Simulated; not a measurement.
Computed with an electronic-structure code on PBE0-D4/def2-TZVP structures; ΔE is electronic, products minus reactants. CCSD(T)/CBS adds triple-zeta CCSD(T) − MP2 to the extrapolated MP2 energy (def2 sets, frozen cores). Functionals use def2-TZVPP. Each species was taken in one conformer, which may not be the lowest.

`NB(F)[SiH3]` + `CC(=N)C[SiH3]` → `NB([SiH3])C[SiH3]` + `CC(=N)F`  (formal exchange of groups at a B–F bond)

`NB(F)[SiH3]`:

Cartesian coordinates in Å:
```
N -0.025 0.489 1.579
B 0.614 0.324 0.354
F 1.889 0.736 0.254
Si -0.301 -0.503 -1.259
H 0.431 0.902 2.378
H -0.976 0.209 1.740
H -0.365 0.463 -2.391
H 0.429 -1.711 -1.731
H -1.696 -0.909 -0.923
```

`CC(=N)C[SiH3]`:

Cartesian coordinates in Å:
```
C 1.253 0.860 0.869
C 0.790 -0.407 0.209
N 1.048 -1.581 0.616
C -0.058 -0.238 -1.014
Si -1.889 -0.087 -0.582
H 1.772 0.655 1.806
H 0.408 1.524 1.070
H 1.930 1.403 0.203
H 1.610 -1.552 1.466
H 0.052 -1.114 -1.656
H 0.233 0.653 -1.579
H -2.375 -1.343 0.040
H -2.103 1.037 0.370
H -2.670 0.190 -1.817
```

`NB([SiH3])C[SiH3]`:

Cartesian coordinates in Å:
```
N 0.901 0.110 -1.716
B 0.584 -0.238 -0.404
Si 1.904 0.235 1.059
C -0.782 -0.942 -0.084
Si -2.115 0.334 0.270
H 1.744 0.593 -1.973
H 0.301 -0.092 -2.501
H 2.433 -0.996 1.716
H 3.077 0.997 0.534
H 1.279 1.060 2.133
H -0.721 -1.586 0.799
H -1.144 -1.553 -0.920
H -1.698 1.253 1.362
H -3.388 -0.324 0.673
H -2.377 1.148 -0.949
```

`CC(=N)F`:

Cartesian coordinates in Å:
```
C -0.393 -0.671 0.296
C 0.339 0.348 -0.504
N 0.716 1.506 -0.236
F 0.617 -0.124 -1.727
H -0.623 -0.298 1.293
H -1.320 -0.942 -0.213
H 0.210 -1.578 0.378
H 0.453 1.758 0.712
```

| species | r2SCAN energy (Eh) |
| --- | --- |
| `NB(F)[SiH3]` | -472.00799 |
| `CC(=N)C[SiH3]` | -463.90801 |
| `NB([SiH3])C[SiH3]` | -702.68520 |
| `CC(=N)F` | -233.18665 |

Problem. Work out ΔE.

Solution. ΔE = (-702.68520) + (-233.18665) − (-472.00799) − (-463.90801) = 0.04415 Eh = +1.20 eV. CCSD(T)/CBS gives +1.31 eV.

Largest T1 diagnostic among the species: 0.013.

In def2-TZVPP, CCSD(T) changes the Hartree–Fock value by −0.08 eV (the triples alone add −0.02 eV) and MP2 changes it by −0.04 eV. From PBE to PBE0 (25 % exact exchange), in def2-TZVPP and without D4, ΔE moves by +0.04 eV.

Wall-clock times of runs on species here (8 to 15 atoms): PBE0-D4/def2-TZVPP single point (4 runs), 1.8 to 5.5 s each on 2 to 4 threads; PBE0-D4/def2-TZVP relaxation (4 runs), 16 to 47 s each on 2 to 4 threads; PBE0-D4/def2-TZVP vibrational analysis (2 runs), 87 to 89 s each on 2 threads; CCSD(T)/def2-TZVPP single point (4 runs), 59 s to 5.3 min each on 2 to 4 threads. They ran on various AMD EPYC and Arm Neoverse processors. The hosts were shared with other jobs. The program was a development build.
